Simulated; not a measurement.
A set of 12 reactions (substitution), with CCSD(T)/CBS values in kJ/mol:

| reaction | ΔE |
| --- | --- |
| `CO[Si](N)(F)F` + `C=C1C=C1O` → `C=C1C=C1OC` + `N[Si](O)(F)F` | -14.3 |
| `C=[C](Br)[AlH][CH3]` + HCl → `C=[C](Cl)[AlH][CH3]` + HBr | 9.3 |
| `C[CH2][Ga]([F])[F]` + `OC(O)[SeH]` → `COC(O)[SeH]` + `[CH3][Ga]([F])[F]` | 28.3 |
| `C[CH2][Ga]([F])[F]` + `C1NCS1` → `CN1CSC1` + `[CH3][Ga]([F])[F]` | -0.9 |
| `CC(F)[TeH]` + H₂Se → `CC([SeH])[TeH]` + H–F | -50.8 |
| `CC(C)F` + `[NH2][InH][OH]` → `CC(C)[O][InH][NH2]` + H–F | 6.8 |
| `C[O][AlH][CH2]Cl` + H–F → `C[O][AlH][CH2]F` + HCl | 56.3 |
| `C[CH2][Mg][CH3]` + `CSCO` → `COCSC` + `C[CH2][MgH]` | 77.0 |
| `C[Si](C)(O)P` + `[OH][In]([OH])[O][SiH3]` → `C[O][In]([OH])[O][SiH3]` + `C[SiH](O)P` | 109.7 |
| `CSC(O)=S` + CH₃OH → `COC(=S)SC` + H₂O | -16.4 |
| `CC#C[O][GeH3]` + `[SiH3]S` → `CC#CS[SiH3]` + `[OH][GeH3]` | -52.2 |
| `CC/C(O)=C/F` + `C=N` → `C=N/C(O)=C/F` + `CC` | 21.1 |

Gas-phase electronic energies from the program, PBE0-D4/def2-TZVP geometries. CCSD(T)/CBS is the MP2 limit (def2-TZVPP, def2-QZVPP) plus CCSD(T) − MP2 in def2-TZVPP, frozen cores. This one scheme is used for every species. Double bonds are as drawn, so ΔE can hold a change between cis and trans. DFT in def2-TZVPP. B3LYP here is the variant with VWN-RPA as its local correlation; programs differ in this. def2 core potentials past Kr. For Br, Ga, Ge, In, Mg, Se, Te outer-core shells are correlated without core-valence functions, which leaves a few kJ/mol of doubt a bond. Scalar relativity is left out up to krypton. Each species was taken in one conformer, which may not be the lowest. Close contacts that the SMILES don't draw, and that count in the energies: Cl···Al 2.55 Å in `C[O][AlH][CH2]Cl`.

(1) Give the mean, mean absolute and largest difference (level minus CCSD(T)/CBS, kJ/mol) for: PBE-D4, PBE0-D4, B3LYP-D4, ωB97X-V, PBE0, B3LYP, HF/def2-TZVPP, MP2/def2-TZVPP, SCS-MP2/def2-TZVPP, CCSD/def2-TZVPP, CCSD(T)/def2-TZVPP, HF/CBS(def2), MP2/CBS(def2), CCSD/CBS(def2). (Estimate.)

The largest T1 diagnostic in the set is 0.016, for `[OH][In]([OH])[O][SiH3]` (customary mark 0.02).

CCSD(T)/CBS is a level of theory with its own doubt, and the functionals carry their triple-zeta basis error, so these figures describe this set and don't rank the functionals.

Answers

(1) Computed: 
```csv
level,mean,mean absolute,largest
PBE-D4,-0.5,7.5,17.6
PBE0-D4,0.3,6.2,14.3
B3LYP-D4,-1.0,8.9,21.7
ωB97X-V,0.2,9.4,23.8
PBE0,1.9,8.1,21.6
B3LYP,1.9,12.2,35.5
HF/def2-TZVPP,2.2,15.6,41.0
MP2/def2-TZVPP,-2.2,4.5,-14.8
SCS-MP2/def2-TZVPP,-1.7,2.9,-9.3
CCSD/def2-TZVPP,0.1,5.0,10.3
CCSD(T)/def2-TZVPP,-1.0,3.4,-9.7
HF/CBS(def2),2.0,15.7,40.5
MP2/CBS(def2),-1.2,6.3,-20.4
CCSD/CBS(def2),1.1,2.2,4.7
```

Wall times of runs on species here (2 to 16 atoms): PBE-D4/def2-TZVPP single point (43 runs), 0.2 to 9 s each on 2 to 4 threads, plus one NVIDIA H100 GPU for 2 of the runs; wB97X-V/def2-TZVPP single point (43 runs), 0.4 to 27 s each on 2 to 4 threads, plus one NVIDIA H100 GPU for 2 of the runs; MP2/def2-QZVPP single point (32 runs), 4.8 to 36 s each on 2 to 4 threads, plus one NVIDIA H100 GPU for 3 of the runs; PBE0-D4/def2-TZVP vibrational analysis (30 runs), 0.8 s to 4.3 min each on 2 to 4 threads, plus one NVIDIA H100 GPU for one of the runs. They ran on various AMD EPYC, Arm Neoverse and Intel Xeon processors (where recorded). Some hosts and some GPUs were shared, and the program was a development build.
